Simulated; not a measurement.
Consider the redistribution: `[GaH2][SiH]1OCS1` + `OB(Cl)CF` → `FC[B](Cl)[GaH2]` + `O[SiH]1OCS1`.

Program: an electronic-structure code. Geometries: PBE0-D4/def2-TZVP. ΔE: electronic, gas phase. CCSD(T)/CBS adds triple-zeta CCSD(T) − MP2 to the extrapolated MP2 energy (def2 sets, frozen cores). DFT in def2-TZVPP. HSE06 is defined as in plane-wave codes. For Ga outer-core shells are correlated without core-valence functions, which leaves a few kJ/mol of doubt a bond. Scalar relativity is left out up to krypton. Each species was taken in one conformer, which may not be the lowest.

Q: Is it downhill or uphill in electronic energy at CCSD(T)/CBS, and by how much? (Best estimate.)

A: the program gave: Uphill: ΔE = +8.8 kJ/mol.

Q: What do these levels give: HSE06-D4, ωB97M-V, r2SCANh, RPA@PBE/def2-TZVPP, HF/def2-SVP, CCSD/def2-TZVPP? (An estimate is asked.)

A: The calculation gave: HSE06-D4 22.1, ωB97M-V 11.7, r2SCANh 15.3, RPA@PBE/def2-TZVPP 12.9, HF/def2-SVP 37.3, CCSD/def2-TZVPP 10.9 kJ/mol.

Q: What do rigid-rotor, harmonic-oscillator terms from PBE0-D4/def2-TZVP frequencies (298.15 K, 1 bar) make of the CCSD(T)/CBS value? (Best estimate.)

A: The calculation gave: ΔZPE = -2.3 kJ/mol, ΔH = +6.4 kJ/mol, ΔS = -8 J/(mol·K), ΔG = +8.7 kJ/mol. Modes under 50 cm⁻¹ make the entropy rough.

Largest T1 diagnostic among the species: 0.013.

At CCSD(T), def2-SVP lies +30.3 kJ/mol from the extrapolated value and def2-TZVPP +2.6 kJ/mol. Leaving LDA and LC-ωPBE aside and taking each functional with its dispersion term where it has one, the values, not all of them listed here, spread over 12.4 kJ/mol, from ωB97M-V to PBE-D4.

Wall times of runs on species here (8 to 10 atoms): PBE-D4/def2-TZVPP single point (4 runs), 1.8 to 4.5 s each; CCSD(T)/def2-SVP single point (4 runs), 3.4 to 13 s each; wB97M-V/def2-TZVPP single point (4 runs), 8 to 19 s each; PBE0-D4/def2-TZVP vibrational analysis (4 runs), 2 to 5.1 min each. They ran on 2 to 4 threads of various Arm Neoverse and Intel Xeon processors. The hosts were shared, so the times are rough. The program was a development build.
